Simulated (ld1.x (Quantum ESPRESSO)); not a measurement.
LDA (PZ) TM dataset for einsteinium (Es), scalar-relativistic all-electron reference.

The input file (ld1.x (Quantum ESPRESSO) 7.5):

```
&input
   title='Es', zed=99., rel=1, dft='PZ', iswitch=3,
   config='[Rn] 5f11 6d0.5 7s1.5 7p0',
   nld=4, rlderiv=2.15, eminld=-12.0, emaxld=5.0, deld=0.04
 /
 &inputp
   pseudotype=2, tm=.true., lloc=0,
   nlcc=.false.,
   file_pseudopw='Es.UPF', file_wfcaegen='ae.wfc', file_wfcncgen='nc.wfc', file_beta='beta', file_chi='chi'
 /
4
6P  2  1   6.00   0.00  1.95  1.95  0.0
5D  3  2  10.00   0.00  1.10  1.10  0.0
5F  4  3  11.00   0.00  0.90  0.90  0.0
6S  1  0   2.00   0.00  1.70  1.70  0.0
 &test
   configts(1)='5d10 5f11 6s2 6p6 6d0.5 7s1.5 7p0'
 /
```

Command:

```bash
ld1.x < Es.in > Es.out
```

The program printed (shortened: banner, matrices, multipoles, cross overlaps and the repeated all-electron block are left out):

```
Program LD1 v.7.5
     --------------------------- All-electron run ----------------------------

     Es
     scalar relativistic calculation

     atomic number is 99.00
     dft =PZ   lsd =0 sic =0 latt =0  beta=0.20 tr2=1.0E-14
     Exchange-correlation= PZ
                           (   1   1   0   0   0   0   0)
     mesh =1297 r(mesh) =  99.97100 a.u. xmin = -7.00 dx = 0.01250
     1 Ry =  13.60569312 eV, c = 137.03599908

     n l     nl                  e(Ry)          e(Ha)          e(eV)
     1 0     1S 1( 2.00)    -10236.4684     -5118.2342   -139274.2473
     2 0     2S 1( 2.00)     -1969.8328      -984.9164    -26800.9405
     2 1     2P 1( 6.00)     -1587.3026      -793.6513    -21596.3514
     3 0     3S 1( 2.00)      -508.6400      -254.3200     -6920.3991
     3 1     3P 1( 6.00)      -404.3881      -202.1940     -5501.9799
     4 0     4S 1( 2.00)      -134.8470       -67.4235     -1834.6864
     4 1     4P 1( 6.00)      -100.9444       -50.4722     -1373.4180
     3 2     3D 1(10.00)      -324.7392      -162.3696     -4418.3022
     5 0     5S 1( 2.00)       -30.8585       -15.4292      -419.8510
     5 1     5P 1( 6.00)       -19.9940        -9.9970      -272.0323
     4 2     4D 1(10.00)       -70.6340       -35.3170      -961.0246
     6 0     6S 1( 2.00)        -4.2888        -2.1444       -58.3524
     5 2     5D 1(10.00)        -9.6597        -4.8298      -131.4266
     4 3     4F 1(14.00)       -39.7594       -19.8797      -540.9548
     6 1     6P 1( 6.00)        -1.8130        -0.9065       -24.6676
     5 3     5F 1(11.00)        -0.3391        -0.1696        -4.6143
     6 2     6D 1( 0.50)        -0.0615        -0.0308        -0.8371
     7 0     7S 1( 1.50)        -0.3126        -0.1563        -4.2537
     7 1     7P 1( 0.00)        -0.0736        -0.0368        -1.0016

     final scf error:  9.0E-15 reached in  29 iterations

     Etot =  -67629.154898 Ry,  -33814.577449 Ha, -920141.527713 eV

     Ekin =   82593.272154 Ry,   41296.636077 Ha, 1123738.714958 eV
     Encl = -174079.422252 Ry,  -87039.711126 Ha,-2368471.198194 eV
     Eh   =   24905.734351 Ry,   12452.867175 Ha,  338859.778577 eV
     Exc  =   -1048.739151 Ry,    -524.369575 Ha,  -14268.823054 eV

     normalization and overlap integrals

     s(1S/1S) =  1.000000  <r> =   0.0122  <r2> =    0.0002  r(max) =   0.0070
     s(2S/2S) =  1.000000  <r> =   0.0511  <r2> =    0.0031  r(max) =   0.0431
     s(2P/2P) =  1.000000  <r> =   0.0487  <r2> =    0.0029  r(max) =   0.0375
     s(3S/3S) =  1.000000  <r> =   0.1321  <r2> =    0.0200  r(max) =   0.1215
     s(3P/3P) =  1.000000  <r> =   0.1382  <r2> =    0.0222  r(max) =   0.1278
     s(4S/4S) =  1.000000  <r> =   0.2839  <r2> =    0.0910  r(max) =   0.2705
     s(4P/4P) =  1.000000  <r> =   0.3095  <r2> =    0.1087  r(max) =   0.2952
     s(3D/3D) =  1.000000  <r> =   0.1262  <r2> =    0.0186  r(max) =   0.1046
     s(5S/5S) =  1.000000  <r> =   0.5768  <r2> =    0.3719  r(max) =   0.5515
     s(5P/5P) =  1.000000  <r> =   0.6547  <r2> =    0.4811  r(max) =   0.6172
     s(4D/4D) =  1.000000  <r> =   0.3199  <r2> =    0.1176  r(max) =   0.2952
     s(6S/6S) =  1.000000  <r> =   1.2746  <r2> =    1.8181  r(max) =   1.1530
     s(5D/5D) =  1.000000  <r> =   0.7578  <r2> =    0.6523  r(max) =   0.6907
     s(4F/4F) =  1.000000  <r> =   0.3101  <r2> =    0.1118  r(max) =   0.2541
     s(6P/6P) =  1.000000  <r> =   1.6370  <r2> =    3.0353  r(max) =   1.4260
     s(5F/5F) =  1.000000  <r> =   1.1643  <r2> =    1.7191  r(max) =   0.8436
     s(6D/6D) =  1.000000  <r> =   4.0243  <r2> =   21.0453  r(max) =   2.4409
     s(7S/7S) =  1.000000  <r> =   3.8571  <r2> =   16.9734  r(max) =   3.2136
     s(7P/7P) =  1.000000  <r> =   6.3257  <r2> =   46.5370  r(max) =   5.1033

     ------------------------ End of All-electron run ------------------------

     --------------------- Generating NC pseudopotential ---------------------

      Generating local pot.: lloc=0, matching radius rcloc =   1.7000

      Wfc   6P  rcut= 1.974  Using Troullier-Martins method

      Wfc   5D  rcut= 1.111  Using Troullier-Martins method

      Wfc   5F  rcut= 0.909  Using Troullier-Martins method

     ------------------- End of pseudopotential generation -------------------

     Computing logarithmic derivative in   2.14074

       Warning: n=3, l=2 expected 0 nodes, found 1
       Setting wfc to zero for this iteration
       (This warning will only be printed once per wavefunction)

     Computing logarithmic derivative in   2.14074
     Computing the partial wave expansion
       no projector for channel:   0
     R is outside the sphere for l=    1 j= 0.00
     R is outside the sphere for l=    2 j= 0.00
     R is outside the sphere for l=    3 j= 0.00

     ---------------------- Testing the pseudopotential ----------------------

     Es
     scalar relativistic calculation

     atomic number is 99.00   valence charge is 31.00
     dft =PZ   lsd =0 sic =0 latt =0  beta=0.20 tr2=1.0E-14
     mesh =1297 r(mesh) =  99.97100 xmin = -7.00 dx = 0.01250

     n l     nl             e AE (Ry)        e PS (Ry)    De AE-PS (Ry)
     3 2     5D   1(10.00)       -9.65967       -9.65974        0.00006
     4 3     5F   1(11.00)       -0.33914       -0.33869       -0.00045
     1 0     6S   1( 2.00)       -4.28882       -4.28883        0.00001
     2 1     6P   1( 6.00)       -1.81304       -1.81305        0.00001
     4 2     6D   1( 0.50)       -0.06153       -0.04670       -0.01482  !
     2 0     7S   1( 1.50)       -0.31264       -0.33721        0.02457  !
     3 1     7P   1( 0.00)       -0.07361       -0.07473        0.00112

     eps = 9.8E-15  iter = 22

     Etot =  -67629.154898 Ry,  -33814.577449 Ha, -920141.527713 eV
     Etotps =  -822.513721 Ry,    -411.256860 Ha,  -11190.869277 eV

     Ekin =     404.994642 Ry,     202.497321 Ha,    5510.232809 eV
     Encl =   -1506.136183 Ry,    -753.068092 Ha,  -20492.026712 eV
     Ehrt =     719.612348 Ry,     359.806174 Ha,    9790.824769 eV
     Ecxc =     -55.061336 Ry,     -27.530668 Ha,    -749.147640 eV
     Epseu=    -385.923191 Ry,    -192.961595 Ha,   -5250.752503 eV

     ---------------------- End of pseudopotential test ----------------------
```

Generation and configuration tests took about 4.5 s on one core of a shared server CPU.

Transferability test of the new file with ld1.x, input:

```
&input
   title='Es', zed=99., rel=1, dft='PZ', iswitch=2,
   config='[Rn] 5f11 6d0.5 7s1.5 7p0'
 /
 &test
   file_pseudo='Es.UPF', nconf=10,
   configts(1)='5d10 5f11 6s2 6p6 6d0.5 7s1.5 7p0',
   configts(2)='5d10 5f11 6s2 6p6 6d0 7s2 7p0',
   configts(3)='5d10 5f11 6s2 6p6 6d0 7s1 7p0',
   configts(4)='5d10 5f11 6s2 6p6 6d0 7s0 7p0',
   configts(5)='5d10 5f10 6s2 6p6 6d0 7s2 7p0',
   configts(6)='5d10 5f11 6s2 6p5 6d0 7s2 7p0',
   configts(7)='5d10 5f11 6s2 6p6 6d1 7s0 7p0',
   configts(8)='5d10 5f11 6s2 6p6 6d0 7s1.5 7p0',
   configts(9)='5d10 5f11 6s2 6p6 6d0.5 7s1.5 7p0', lsdts(9)=1,
   configts(10)='5d10 5f11 6s2 6p6 6d0 7s2 7p0', lsdts(10)=1
 /
```

```bash
ld1.x < Es.test.in > Es.test.out
```

Pseudopotential blocks of its output, shortened (energy terms left out; the distinct warnings before each block abridged to one line each):

```
     Warning: n=3, l=2 expected 0 nodes, found 1
     ---------------------- Testing the pseudopotential ----------------------

     n l     nl             e AE (Ry)        e PS (Ry)    De AE-PS (Ry)
     3 2     5D   1(10.00)       -9.65967       -9.65974        0.00006
     4 3     5F   1(11.00)       -0.33914       -0.33869       -0.00045
     1 0     6S   1( 2.00)       -4.28882       -4.28883        0.00001
     2 1     6P   1( 6.00)       -1.81304       -1.81305        0.00001
     4 2     6D   1( 0.50)       -0.06153       -0.04670       -0.01482  !
     2 0     7S   1( 1.50)       -0.31264       -0.33721        0.02457  !
     3 1     7P   1( 0.00)       -0.07361       -0.07473        0.00112

     eps = 3.9E-15  iter = 21

     Etot =  -67629.154898 Ry,  -33814.577449 Ha, -920141.527713 eV
     Etotps =  -822.513722 Ry,    -411.256861 Ha,  -11190.869287 eV

     ---------------------- End of pseudopotential test ----------------------

          ---------------------- Testing the pseudopotential ----------------------

     n l     nl             e AE (Ry)        e PS (Ry)    De AE-PS (Ry)
     3 2     5D   1(10.00)       -9.66440       -9.64019       -0.02421  !
     4 3     5F   1(11.00)       -0.34455       -0.32116       -0.02339  !
     1 0     6S   1( 2.00)       -4.29547       -4.27248       -0.02299  !
     2 1     6P   1( 6.00)       -1.81850       -1.79704       -0.02146  !
     4 2     6D   1( 0.00)       -0.05938       -0.03238       -0.02700  !
     2 0     7S   1( 2.00)       -0.31025       -0.32360        0.01336  !
     3 1     7P   1( 0.00)       -0.06675       -0.06046       -0.00629  !

     eps = 5.2E-15  iter = 16

     Etot =  -67629.280246 Ry,  -33814.640123 Ha, -920143.233153 eV
     Etotps =  -822.659085 Ry,    -411.329542 Ha,  -11192.847050 eV
     dEtot_ae =      -0.125348 Ry
     dEtot_ps =      -0.145363 Ry,   Delta E=       0.020015 Ry

     ---------------------- End of pseudopotential test ----------------------

          ---------------------- Testing the pseudopotential ----------------------

     n l     nl             e AE (Ry)        e PS (Ry)    De AE-PS (Ry)
     3 2     5D   1(10.00)      -10.16367      -10.15721       -0.00646  !
     4 3     5F   1(11.00)       -0.84490       -0.83779       -0.00711  !
     1 0     6S   1( 2.00)       -4.79928       -4.79213       -0.00715  !
     2 1     6P   1( 6.00)       -2.32074       -2.31417       -0.00657  !
     4 2     6D   1( 0.00)       -0.48784       -0.45716       -0.03069  !
     2 0     7S   1( 1.00)       -0.71876       -0.74730        0.02854  !
     3 1     7P   1( 0.00)       -0.38636       -0.38467       -0.00168

     eps = 6.2E-15  iter = 17

     Etot =  -67628.770452 Ry,  -33814.385226 Ha, -920136.297054 eV
     Etotps =  -822.128281 Ry,    -411.064141 Ha,  -11185.625102 eV
     dEtot_ae =       0.384446 Ry
     dEtot_ps =       0.385441 Ry,   Delta E=      -0.000994 Ry

     ---------------------- End of pseudopotential test ----------------------

          ---------------------- Testing the pseudopotential ----------------------

     n l     nl             e AE (Ry)        e PS (Ry)    De AE-PS (Ry)
     3 2     5D   1(10.00)      -10.73548      -10.75474        0.01926  !
     4 3     5F   1(11.00)       -1.41732       -1.43265        0.01533  !
     1 0     6S   1( 2.00)       -5.37686       -5.39086        0.01400  !
     2 1     6P   1( 6.00)       -2.89371       -2.90606        0.01235  !
     4 2     6D   1( 0.00)       -0.97798       -0.95002       -0.02797  !
     2 0     7S   1( 0.00)       -1.15387       -1.20543        0.05157  !
     3 1     7P   1( 0.00)       -0.72448       -0.73417        0.00969  !

     eps = 7.2E-15  iter = 19

     Etot =  -67627.833695 Ry,  -33813.916848 Ha, -920123.551833 eV
     Etotps =  -821.152112 Ry,    -410.576056 Ha,  -11172.343644 eV
     dEtot_ae =       1.321203 Ry
     dEtot_ps =       1.361610 Ry,   Delta E=      -0.040407 Ry

     ---------------------- End of pseudopotential test ----------------------

          ---------------------- Testing the pseudopotential ----------------------

     n l     nl             e AE (Ry)        e PS (Ry)    De AE-PS (Ry)
     3 2     5D   1(10.00)      -10.65368      -10.60762       -0.04606  !
     4 3     5F   1(10.00)       -1.26291       -1.21997       -0.04294  !
     1 0     6S   1( 2.00)       -5.18470       -5.14669       -0.03801  !
     2 1     6P   1( 6.00)       -2.63176       -2.59794       -0.03382  !
     4 2     6D   1( 0.00)       -0.64323       -0.58413       -0.05910  !
     2 0     7S   1( 2.00)       -0.82394       -0.85427        0.03033  !
     3 1     7P   1( 0.00)       -0.44433       -0.43813       -0.00621  !

     eps = 7.2E-15  iter = 13

     Etot =  -67628.488176 Ry,  -33814.244088 Ha, -920132.456492 eV
     Etotps =  -821.903074 Ry,    -410.951537 Ha,  -11182.560998 eV
     dEtot_ae =       0.666722 Ry
     dEtot_ps =       0.610648 Ry,   Delta E=       0.056074 Ry

     ---------------------- End of pseudopotential test ----------------------

          ---------------------- Testing the pseudopotential ----------------------

     n l     nl             e AE (Ry)        e PS (Ry)    De AE-PS (Ry)
     3 2     5D   1(10.00)      -10.47843      -10.43420       -0.04423  !
     4 3     5F   1(11.00)       -1.14663       -1.11203       -0.03460  !
     1 0     6S   1( 2.00)       -5.10570       -5.07435       -0.03135  !
     2 1     6P   1( 5.00)       -2.58848       -2.56283       -0.02564  !
     4 2     6D   1( 0.00)       -0.63624       -0.58344       -0.05280  !
     2 0     7S   1( 2.00)       -0.82132       -0.84912        0.02780  !
     3 1     7P   1( 0.00)       -0.44336       -0.43819       -0.00517  !

     eps = 1.2E-15  iter = 12

     Etot =  -67627.090119 Ry,  -33813.545060 Ha, -920113.434962 eV
     Etotps =  -820.488032 Ry,    -410.244016 Ha,  -11163.308377 eV
     dEtot_ae =       2.064779 Ry
     dEtot_ps =       2.025690 Ry,   Delta E=       0.039090 Ry

     ---------------------- End of pseudopotential test ----------------------

          ---------------------- Testing the pseudopotential ----------------------

     n l     nl             e AE (Ry)        e PS (Ry)    De AE-PS (Ry)
     3 2     5D   1(10.00)      -10.09620      -10.13293        0.03673  !
     4 3     5F   1(11.00)       -0.77585       -0.80759        0.03174  !
     1 0     6S   1( 2.00)       -4.72625       -4.75725        0.03100  !
     2 1     6P   1( 6.00)       -2.25233       -2.27968        0.02734  !
     4 2     6D   1( 1.00)       -0.44560       -0.43751       -0.00810  !
     2 0     7S   1( 0.00)       -0.68513       -0.73037        0.04524  !
     3 1     7P   1( 0.00)       -0.36716       -0.37908        0.01192  !

     eps = 6.5E-15  iter = 22

     Etot =  -67628.535249 Ry,  -33814.267624 Ha, -920133.096952 eV
     Etotps =  -821.836668 Ry,    -410.918334 Ha,  -11181.657503 eV
     dEtot_ae =       0.619649 Ry
     dEtot_ps =       0.677054 Ry,   Delta E=      -0.057404 Ry

     ---------------------- End of pseudopotential test ----------------------

          ---------------------- Testing the pseudopotential ----------------------

     n l     nl             e AE (Ry)        e PS (Ry)    De AE-PS (Ry)
     3 2     5D   1(10.00)       -9.90335       -9.88725       -0.01610  !
     4 3     5F   1(11.00)       -0.58409       -0.56826       -0.01583  !
     1 0     6S   1( 2.00)       -4.53655       -4.52098       -0.01557  !
     2 1     6P   1( 6.00)       -2.05912       -2.04473       -0.01439  !
     4 2     6D   1( 0.00)       -0.26270       -0.23258       -0.03012  !
     2 0     7S   1( 1.50)       -0.50804       -0.52849        0.02044  !
     3 1     7P   1( 0.00)       -0.21895       -0.21459       -0.00437

     eps = 5.6E-15  iter = 17

     Etot =  -67629.076465 Ry,  -33814.538232 Ha, -920140.460568 eV
     Etotps =  -822.446732 Ry,    -411.223366 Ha,  -11189.957849 eV
     dEtot_ae =       0.078434 Ry
     dEtot_ps =       0.066989 Ry,   Delta E=       0.011444 Ry

     ---------------------- End of pseudopotential test ----------------------

          ---------------------- Testing the pseudopotential ----------------------

     n l     nl             e AE (Ry)        e PS (Ry)    De AE-PS (Ry)
     3 2     5D   1( 5.00)       -9.70621       -9.72833        0.02211  !
     4 3     5F   1( 7.00)       -0.38403       -0.39382        0.00979  !
     1 0     6S   1( 1.00)       -4.33022       -4.33671        0.00649  !
     2 1     6P   1( 3.00)       -1.84331       -1.84640        0.00309
     4 2     6D   1( 0.50)       -0.07497       -0.05798       -0.01699  !
     2 0     7S   1( 1.00)       -0.32660       -0.35176        0.02516  !
     3 1     7P   1( 0.00)       -0.07986       -0.08089        0.00103
     3 2     5D   2( 5.00)       -9.58479       -9.55437       -0.03043  !
     4 3     5F   2( 4.00)       -0.26848       -0.25264       -0.01584  !
     1 0     6S   2( 1.00)       -4.22232       -4.21186       -0.01046  !
     2 1     6P   2( 3.00)       -1.76089       -1.75515       -0.00574  !
     4 2     6D   2( 0.00)       -0.03640       -0.02334       -0.01307  !
     2 0     7S   2( 0.50)       -0.28660       -0.30852        0.02191  !
     3 1     7P   2( 0.00)       -0.05973       -0.05961       -0.00012

     eps = 7.8E-15  iter = 22

     Etot =  -67629.251325 Ry,  -33814.625662 Ha, -920142.839659 eV
     Etotps =  -822.629343 Ry,    -411.314672 Ha,  -11192.442397 eV
     dEtot_ae =      -0.096426 Ry
     dEtot_ps =      -0.115621 Ry,   Delta E=       0.019195 Ry

     ---------------------- End of pseudopotential test ----------------------

          ---------------------- Testing the pseudopotential ----------------------

     n l     nl             e AE (Ry)        e PS (Ry)    De AE-PS (Ry)
     3 2     5D   1( 5.00)       -9.71814       -9.71694       -0.00120
     4 3     5F   1( 7.00)       -0.39528       -0.38336       -0.01192  !
     1 0     6S   1( 1.00)       -4.34297       -4.32795       -0.01503  !
     2 1     6P   1( 3.00)       -1.85205       -1.83524       -0.01681  !
     4 2     6D   1( 0.00)       -0.06651       -0.03784       -0.02867  !
     2 0     7S   1( 1.00)       -0.31473       -0.32976        0.01503  !
     3 1     7P   1( 0.00)       -0.06790       -0.06182       -0.00608  !
     3 2     5D   2( 5.00)       -9.59702       -9.54408       -0.05294  !
     4 3     5F   2( 4.00)       -0.28363       -0.24629       -0.03734  !
     1 0     6S   2( 1.00)       -4.23894       -4.20655       -0.03238  !
     2 1     6P   2( 3.00)       -1.77942       -1.75318       -0.02624  !
     4 2     6D   2( 0.00)       -0.05199       -0.02721       -0.02478  !
     2 0     7S   2( 1.00)       -0.30543       -0.31714        0.01171  !
     3 1     7P   2( 0.00)       -0.06565       -0.05931       -0.00634  !

     eps = 9.2E-15  iter = 14

     Etot =  -67629.363985 Ry,  -33814.681993 Ha, -920144.372489 eV
     Etotps =  -822.761907 Ry,    -411.380954 Ha,  -11194.246023 eV
     dEtot_ae =      -0.209087 Ry
     dEtot_ps =      -0.248186 Ry,   Delta E=       0.039098 Ry

     ---------------------- End of pseudopotential test ----------------------
```
